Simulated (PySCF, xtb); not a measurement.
C2H5FO2Si, SMILES C(O)([Si@@H](F)C)=O. One conformer was computed; it need not be the lowest.

Harmonic wavenumbers (cm⁻¹) from GFN2-xTB (xtb) at its own minimum, in rising order: 25, 109, 120, 136, 189, 298, 430, 466, 619, 639, 676, 703, 750, 803, 834, 851, 1116, 1210, 1367, 1461, 1468, 1760, 2356, 3023, 3042, 3047, 3380.

Problem. What does B3LYP-D3(BJ)/def2-SVP (PySCF 2.14.0) give at its own minimum? (An estimate is asked for; the answer gives what the named calculation found.)

Solution. 36, 126, 150, 178, 242, 309, 420, 492, 666, 698, 721, 767, 772, 841, 887, 936, 1175, 1275, 1341, 1427, 1431, 1803, 2260, 3036, 3132, 3136, 3670. Paired by order, the mean absolute difference is 54 cm⁻¹ and the zero-point energies are 44.1 and 45.6 kcal/mol.
